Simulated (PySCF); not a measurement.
C₂H₇Si, charge +2, quartet, geometry from GFN2-xTB of the parent state (a state made from the parent by changing its charge; the spin is typed, not shown lowest).

PySCF was given this input:
```python
from pyscf import gto, scf, dft

mol = gto.Mole()
mol.atom = '''
    C    -1.626243    0.421561    0.240934
    Si   -0.015175   -0.467704   -0.113144
    C     1.649612    0.389614   -0.044192
    H    -1.755317    1.289424   -0.408521
    H    -2.494382   -0.226388    0.097462
    H    -1.661312    0.789338    1.268060
    H    -0.050438   -1.881064   -0.456824
    H     2.130270    0.408744   -1.024344
    H     2.338490   -0.123007    0.630506
    H     1.564934    1.423764    0.297223
'''
mol.basis = 'pcseg-1'
mol.charge = 2
mol.spin = 3
mol.verbose = 4
mol.build()

mf = dft.UKS(mol)
mf.xc = 'b3lyp'
mf.kernel()
```

Q: What is the computed HOMO energy (B3LYP/pcseg-1 (PySCF))?

A: -17.11 eV

Q: Estimate the <S^2> that B3LYP/pcseg-1 returns for this input.

A: 3.754

These values belong to the state on which the SCF converged, which isn't shown to be the lowest.
